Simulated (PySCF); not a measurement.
Orbital picture of AsAt

PBE0 at R = 2.609 Å; basis As def2-SVP, At def2-SVP with ECP60; scalar-relativistic core potentials; PySCF 2.14. State: quintet, unpaired electrons σ ↑, π ↑↑↑, a second solution, started from another occupation. Only the outer orbitals are listed, counted within each symmetry, core potentials removing the inner ones.

```csv
spin,orbital,occ.,ε (eV),on As (%),main shells (%)
α,10σ,1,-22.89,5,95 At s
α,11σ,1,-16.28,88,87 As s
α,6π,1,-9.96,8,92 At p
α,12σ,1,-9.63,39,"60 At p, 29 As p, 9 As s"
α,6π,1,-8.96,14,"86 At p, 13 As p"
α,7π,1,-6.38,91,91 As p
α,7π,1,-6.14,85,"86 As p, 14 At p"
α,13σ,1,-3.79,66,"67 As p, 31 At p"
α,14σ,0,4.67,66,"59 As s, 26 At s, 11 At d"
α,8π,0,6.85,27,"72 At d, 25 As d"
α,15σ,0,7.19,26,"45 At p, 22 At d, 20 As d"
β,10σ,1,-21.61,4,96 At s
β,11σ,1,-13.57,81,"80 As s, 15 At p"
β,6π,1,-8.17,4,96 At p
β,12σ,1,-8.08,37,"63 At p, 20 As p, 17 As s"
β,6π,0,-6.17,6,94 At p
β,7π,0,-2.03,94,94 As p
β,7π,0,-2.00,93,93 As p
```

Which are the highest filled and the lowest empty level, where do they sit, and how wide is the gap?

Highest filled α 13σ at -3.79 eV (in %: 67 As p, 31 At p); lowest empty β 6π at -6.17 eV (in %: 94 At p); the gap at PBE0 is -2.38 eV.

The bond order (Mayer) is 0.40, the ⟨S²⟩ is 6.003 and the charge on As (Mulliken, basis-dependent) is -0.21. The charge on As (Löwdin, basis-dependent) is -0.27 and the dipole moment (positive dipole means As(−)At(+)) is 2.20 D.

These are scalar-relativistic numbers at best; spin–orbit coupling would shift them, the dissociation energy most. Counting both spins, an empty level lies below a filled one in this solution, because spin and occupation are held.
